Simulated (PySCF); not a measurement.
Results of a calculation; reference values are marked as such.
# AlGeH6O7(-)

AlGeH6O7(-) is a molecule drawn as a unit of a network glass or zeolite (built as: Al Ge, OH ends, O bridges), charge -1, singlet. The structure, one conformer, was relaxed in the gas phase by PBE0-D3(BJ)/def2-SVP. No frequency run checks that it is a minimum.

SMILES: [OH][Al-]([OH])([OH])[O][Ge]([OH])([OH])[OH]

```tsv
atom	x (Å)	y (Å)	z (Å)
O1	-0.543	-1.301	2.954
Ge2	-0.147	-0.896	1.271
O3	-1.098	-1.969	0.243
O4	1.601	-1.168	1.162
O5	-0.488	0.749	0.818
Al6	-0.088	1.055	-0.890
O7	-0.477	2.697	-1.355
O8	-0.993	-0.119	-1.887
O9	1.623	0.556	-0.996
H10	0.291	-1.286	3.436
H11	-1.173	-1.484	-0.610
H12	1.873	-0.588	0.412
H13	-0.396	3.309	-0.619
H14	-1.889	0.182	-2.065
H15	1.893	0.238	-1.860
```

Shieldings: GIAO PBE0/aug-pcSseg-1.  Core levels by delta-SCF with SCAN, aug-pcX-2 on the ionised atom and aug-pcseg-1 elsewhere, spin-free X2C (2p3/2 is the spin-free 2p value less a third of a first-order spin-orbit splitting); from the vacuum level, for chosen atoms.

Question: Give the NMR and core-level values of the distinct atoms.

Answer: 
```csv
atoms,bonded to,σ (ppm),δ (ppm),core level (eV)
O1,1 Ge + 1 H,287.8,-,-
Ge2,4 O,1327.2,-,-
O3,1 Ge + 1 H,254.6,-,-
O4,1 Ge + 1 H,251.2,-,-
O5,1 Al + 1 Ge,232.9,-,1s 532.29
Al6,4 O,485.8,-,2p3/2 75.52
O7,1 Al + 1 H,314.0,-,1s 533.42
O8,1 Al + 1 H,291.9,-,1s 533.51
O9,1 Al + 1 H,291.4,-,1s 533.52
H10,1 O,31.18,-,-
H11,1 O,25.63,-,-
H12,1 O,25.20,-,-
H13,1 O,32.30,-,-
H14,1 O,31.88,-,-
H15,1 O,31.70,-,-
```

Values are those of this one static structure; atoms that internal rotation interchanges would show their mean in an NMR spectrum.

Question: Which of O5, O7, O8, O9 holds its core electrons tightest, and by how much against the loosest?

Answer: O9 (bonded to 1 Al + 1 H), by 1.24 eV over O5 (bonded to 1 Al + 1 Ge).

Question: By CAM-B3LYP/def2-SVPD (TDDFT singlets, Tamm-Dancoff triplets, ionisation by delta-SCF), where does absorption start, and what does vertical ionisation take?

Answer: The lowest singlet lies at 6.40 eV (f 0.006), the strongest of the first 6 at 7.19 eV (f 0.151), the lowest triplet at 6.19 eV; vertical ionisation takes 6.43 eV.

Shieldings and excitations lack spin-orbit coupling, which matters at and next to atoms heavier than Zn. Excited states of gas-phase anions may lie above the detachment limit and hang on the basis.

The 3 runs behind this took 17 min in all, one thread each of Intel Xeon Platinum 8175M on a shared host, launched as `OMP_NUM_THREADS=1 python cluster_run.py task.json out`.
